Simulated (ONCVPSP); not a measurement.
# Scattering properties, ONCV potential for molybdenum (Mo)

- Element: Mo
- Generator: ONCVPSP 4.0.1
- Type: optimised norm-conserving Vanderbilt (ONCV)
- Functional: LDA (Perdew-Wang 92)
- Relativity: scalar-relativistic
- Frozen core: [Ar] 3d10
- Valence charge: 14
- Reference configuration: 4s2 4p6 4d5 5p1
- Partial waves: 4s: rc 1.10 bohr, ncon 3, nbas 6, qcut 5.9 1/bohr, 3 projectors, debl 0.4 Ha; 4p+5p: rc 1.65 bohr, ncon 5, nbas 10, qcut 9.5 1/bohr, 2 projectors; 4d: rc 2.65 bohr, ncon 5, nbas 9, qcut 6.1 1/bohr, 2 projectors, debl 2.3 Ha
- Local potential: polynomial inside 0.75 bohr (lpopt 5, dvloc0 -1 Ha)
- Core correction: none

In the s channel the program set the typed energies aside and used -2.417, 0.250, 0.650 Ha.

The phase is arctan(r·R′/R) of the radial function R(r), unwrapped; energies in Ha, scanned from -4 to 5 Ha. A pole is an energy at which the radial function vanishes at the test radius. The pseudo phase is shifted by a multiple of π to meet the all-electron one at the reference energy, and phase errors are pseudo minus all-electron; the curves can meet again beyond the range given. Levels narrower than the energy grid can be missing from the lists of poles.

```csv
channel,radius (bohr),reference energy (Ha),"poles, all-electron","poles, pseudo",unbroken range about the reference energy with phases within 0.05 rad,phase error 1 Ha above the reference energy (rad)
s,1.12,-2.42,3.02,3.02,the whole range,+0.000
p,1.68,-0.07,-0.58,-0.58,the whole range,-0.000
d,2.69,-0.19,"0.04, 2.79","0.04, 2.80",below 4.2,+0.006
```

Note: ghosts flagged at negative energy: s at -1706.1 eV; GHOST(+) flagged for s at 64.9 eV, p at 237.4 eV, d at 309.8 eV. A true bound ghost makes a file unfit for plane-wave use.

Phases in the d channel:

```json
{"E (Ha)": "-3.98", "all-electron": "1.418", "pseudo": "1.418"}
{"E (Ha)": "-3.74", "all-electron": "1.412", "pseudo": "1.412"}
{"E (Ha)": "-3.50", "all-electron": "1.405", "pseudo": "1.405"}
{"E (Ha)": "-3.26", "all-electron": "1.398", "pseudo": "1.398"}
{"E (Ha)": "-3.02", "all-electron": "1.390", "pseudo": "1.390"}
{"E (Ha)": "-2.78", "all-electron": "1.381", "pseudo": "1.381"}
{"E (Ha)": "-2.54", "all-electron": "1.369", "pseudo": "1.370"}
{"E (Ha)": "-2.30", "all-electron": "1.356", "pseudo": "1.356"}
{"E (Ha)": "-2.06", "all-electron": "1.340", "pseudo": "1.341"}
{"E (Ha)": "-1.82", "all-electron": "1.320", "pseudo": "1.321"}
{"E (Ha)": "-1.58", "all-electron": "1.294", "pseudo": "1.294"}
{"E (Ha)": "-1.34", "all-electron": "1.258", "pseudo": "1.258"}
{"E (Ha)": "-1.10", "all-electron": "1.204", "pseudo": "1.204"}
{"E (Ha)": "-0.86", "all-electron": "1.109", "pseudo": "1.109"}
{"E (Ha)": "-0.62", "all-electron": "0.882", "pseudo": "0.883"}
{"E (Ha)": "-0.38", "all-electron": "-0.077", "pseudo": "-0.076"}
{"E (Ha)": "-0.14", "all-electron": "-1.314", "pseudo": "-1.313"}
{"E (Ha)": "0.10", "all-electron": "-1.629", "pseudo": "-1.629"}
{"E (Ha)": "0.34", "all-electron": "-1.807", "pseudo": "-1.806"}
{"E (Ha)": "0.58", "all-electron": "-2.016", "pseudo": "-2.014"}
{"E (Ha)": "0.82", "all-electron": "-2.448", "pseudo": "-2.442"}
{"E (Ha)": "1.06", "all-electron": "-3.426", "pseudo": "-3.416"}
{"E (Ha)": "1.30", "all-electron": "-4.119", "pseudo": "-4.116"}
{"E (Ha)": "1.54", "all-electron": "-4.379", "pseudo": "-4.379"}
{"E (Ha)": "1.78", "all-electron": "-4.504", "pseudo": "-4.504"}
{"E (Ha)": "2.02", "all-electron": "-4.579", "pseudo": "-4.579"}
{"E (Ha)": "2.26", "all-electron": "-4.631", "pseudo": "-4.631"}
{"E (Ha)": "2.50", "all-electron": "-4.671", "pseudo": "-4.671"}
{"E (Ha)": "2.74", "all-electron": "-4.705", "pseudo": "-4.705"}
{"E (Ha)": "2.98", "all-electron": "-4.737", "pseudo": "-4.736"}
{"E (Ha)": "3.22", "all-electron": "-4.769", "pseudo": "-4.767"}
{"E (Ha)": "3.46", "all-electron": "-4.806", "pseudo": "-4.801"}
{"E (Ha)": "3.70", "all-electron": "-4.851", "pseudo": "-4.842"}
{"E (Ha)": "3.94", "all-electron": "-4.917", "pseudo": "-4.899"}
{"E (Ha)": "4.18", "all-electron": "-5.034", "pseudo": "-4.987"}
{"E (Ha)": "4.42", "all-electron": "-5.312", "pseudo": "-5.162"}
{"E (Ha)": "4.66", "all-electron": "-6.250", "pseudo": "-5.639"}
{"E (Ha)": "4.90", "all-electron": "-7.226", "pseudo": "-6.754"}
```

Run time: the ONCVPSP run behind this took 4.5 s (wall time) on one thread (processor not recorded).
